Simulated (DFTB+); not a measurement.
DFTB+ input (SCC-DFTB): The folder sk holds the Slater-Koster set scc that CP2K ships.

```
Geometry = xyzFormat {
12

C     -2.40572200     0.19589100    -0.10945000
C     -0.98179800     0.36282500     0.41768300
C      0.04623600    -0.30218200    -0.48837600
S      1.76781600    -0.20198800     0.11709100
H     -2.67828100    -0.85968200    -0.18057400
H     -3.12744400     0.68218400     0.54880000
H     -2.51422100     0.63418100    -1.10428300
H     -0.74342500     1.42639100     0.50893600
H     -0.89720000    -0.05886400     1.42168800
H     -0.00028300     0.10515500    -1.49922200
H     -0.14885100    -1.37378300    -0.56566800
H      1.87235700     1.13703300     0.07772300
}
Hamiltonian = DFTB {
  SCC = Yes
  SCCTolerance = 1e-8
  MaxSCCIterations = 300
  Charge = 0
  SlaterKosterFiles = Type2FileNames {
    Prefix = "sk/"
    Separator = ""
    Suffix = ".spl"
    LowerCaseTypeName = Yes
  }
  MaxAngularMomentum {
    C = "p"
    H = "s"
    S = "d"
  }
  Filling = Fermi { Temperature [K] = 0 }
}
ParserOptions { ParserVersion = 14 }
```

Output:

```
|===============================================================================
|
|
|  Copyright (C) 2006 - 2025  DFTB+ developers group
|
|===============================================================================
|
|  When publishing results obtained with DFTB+, please cite the following
|  reference:
|
|    Recent Developments in DFTB+, a Software Package for Efficient Atomistic
|    Quantum Mechanical Simulations, J. Phys. Chem. A 129, 5373−5390 (2025).
|    [https://doi.org/10.1021/acs.jpca.5c01146]
|
|  You should also cite additional publications crediting the parametrization
|  data you use. Please consult the documentation of the SK-files for the
|  references.
|
|===============================================================================

Reading input file 'dftb_in.hsd'
Parser version: 14

--------------------------------------------------------------------------------
Reading SK-files:
./sk/cc.spl
./sk/cs.spl
./sk/ch.spl
./sk/ss.spl
./sk/sh.spl
./sk/hh.spl
Done.

Processed input in HSD format written to 'dftb_pin.hsd'

Starting initialization...
--------------------------------------------------------------------------------
Mode:                        Static calculation
Self consistent charges:     Yes
SCC-tolerance:                 0.100000E-07
Max. scc iterations:                    300
Shell resolved Hubbard:      No
Spin polarisation:           No
Nr. of up electrons:            13.000000
Nr. of down electrons:          13.000000
Periodic boundaries:         No
Electronic solver:           Relatively robust
Mixer:                       Broyden mixer
Mixing parameter:                  0.200000
Nr. of chrg. vec. in memory:            300
Max. SCC-cycles:                        300
Electronic temperature:              0.100000E-07 H      0.272114E-06 eV
Initial charges:             Set automatically (system chrg:   0.000E+00)
Included shells:             C:  s, p
                             S:  s, p, d
                             H:  s
Extra options:
                             Mulliken analysis

--------------------------------------------------------------------------------

***  Geometry step: 0

 iSCC Total electronic   Diff electronic      SCC error
    1   -0.10691606E+02    0.00000000E+00    0.36182109E+00
    2   -0.10694265E+02   -0.10691606E+02    0.23966100E+00
    3   -0.10696485E+02   -0.26596470E-02    0.23520803E-01
    4   -0.10696509E+02   -0.22195063E-02    0.35785791E-02
    5   -0.10696509E+02   -0.24477009E-04    0.16410684E-02
    6   -0.10696510E+02   -0.18306502E-06    0.11814905E-03
    7   -0.10696510E+02   -0.17874709E-06    0.23765607E-04
    8   -0.10696510E+02   -0.20907613E-08    0.12674336E-04
    9   -0.10696510E+02   -0.21815438E-10    0.80477809E-06
   10   -0.10696510E+02   -0.98943076E-11    0.62036731E-07
   11   -0.10696510E+02   -0.11546319E-12    0.12180341E-07
>> Charges saved for restart in charges.bin
   12   -0.10696510E+02    0.00000000E+00    0.97700081E-09

Total Energy:                      -10.5886078997 H         -288.1307 eV
Extrapolated to 0K:                -10.5886078997 H         -288.1307 eV
Total Mermin free energy:          -10.5886078997 H         -288.1307 eV
Force related energy:              -10.5886078997 H         -288.1307 eV

 Fermi distribution function

Calculation with static geometry

********************************************************************************
 iSCC Total electronic   Diff electronic      SCC error
   12   -0.10696510E+02    0.00000000E+00    0.97700081E-09
********************************************************************************

 Total charge:    -0.00000000

 Atomic gross charges (e)
 Atom           Charge
    1      -0.18188866
    2      -0.08397817
    3      -0.05005125
    4      -0.21681565
    5       0.05994419
    6       0.06094397
    7       0.05903009
    8       0.05154545
    9       0.05927146
   10       0.05677521
   11       0.06403929
   12       0.12118407

Nr. of electrons (up):     26.00000000
Atom populations (up)
 Atom       Population
    1       4.18188866
    2       4.08397817
    3       4.05005125
    4       6.21681565
    5       0.94005581
    6       0.93905603
    7       0.94096991
    8       0.94845455
    9       0.94072854
   10       0.94322479
   11       0.93596071
   12       0.87881593

l-shell populations (up)
 Atom Sh.   l       Population
    1   1   0       1.25553418
    1   2   1       2.92635448
    2   1   0       1.22386052
    2   2   1       2.86011765
    3   1   0       1.25332829
    3   2   1       2.79672296
    4   1   0       1.80139845
    4   2   1       4.39477826
    4   3   2       0.02063894
    5   1   0       0.94005581
    6   1   0       0.93905603
    7   1   0       0.94096991
    8   1   0       0.94845455
    9   1   0       0.94072854
   10   1   0       0.94322479
   11   1   0       0.93596071
   12   1   0       0.87881593

Orbital populations (up)
 Atom Sh.   l   m       Population  Label
    1   1   0   0       1.25553418  s
    1   2   1  -1       0.98589625  p_y
    1   2   1   0       0.98211139  p_z
    1   2   1   1       0.95834684  p_x
    2   1   0   0       1.22386052  s
    2   2   1  -1       0.96910847  p_y
    2   2   1   0       0.96719981  p_z
    2   2   1   1       0.92380936  p_x
    3   1   0   0       1.25332829  s
    3   2   1  -1       0.97237447  p_y
    3   2   1   0       0.95276049  p_z
    3   2   1   1       0.87158799  p_x
    4   1   0   0       1.80139845  s
    4   2   1  -1       1.25147106  p_y
    4   2   1   0       1.90116717  p_z
    4   2   1   1       1.24214003  p_x
    4   3   2  -2       0.01869541  d_xy
    4   3   2  -1       0.00273103  d_yz
    4   3   2   0       0.00671858  d_z2
    4   3   2   1       0.00746077  d_xz
    4   3   2   2      -0.01496685  d_x2-y2
    5   1   0   0       0.94005581  s
    6   1   0   0       0.93905603  s
    7   1   0   0       0.94096991  s
    8   1   0   0       0.94845455  s
    9   1   0   0       0.94072854  s
   10   1   0   0       0.94322479  s
   11   1   0   0       0.93596071  s
   12   1   0   0       0.87881593  s

Fermi level:                        -0.1293403444 H           -3.5195 eV
Band energy:                       -10.3642122448 H         -282.0246 eV
TS:                                  0.0000000000 H            0.0000 eV
Band free energy (E-TS):           -10.3642122448 H         -282.0246 eV
Extrapolated E(0K):                -10.3642122448 H         -282.0246 eV
Input / Output electrons (q):     26.0000000000     26.0000000000

Energy H0:                         -10.7019132573 H         -291.2139 eV
Energy SCC:                          0.0054036142 H            0.1470 eV
Total Electronic energy:           -10.6965096431 H         -291.0668 eV
Repulsive energy:                    0.1079017434 H            2.9362 eV
Total energy:                      -10.5886078997 H         -288.1307 eV
Extrapolated to 0:                 -10.5886078997 H         -288.1307 eV
Total Mermin free energy:          -10.5886078997 H         -288.1307 eV
Force related energy:              -10.5886078997 H         -288.1307 eV

Non-constrained calculation

SCC converged

Dipole moment:   -0.45219100    0.27611965   -0.11357645 au
Dipole moment:   -1.14935498    0.70182621   -0.28868257 Debye
```

The geometry given is a B3LYP-D3(BJ)/def2-TZVP minimum.
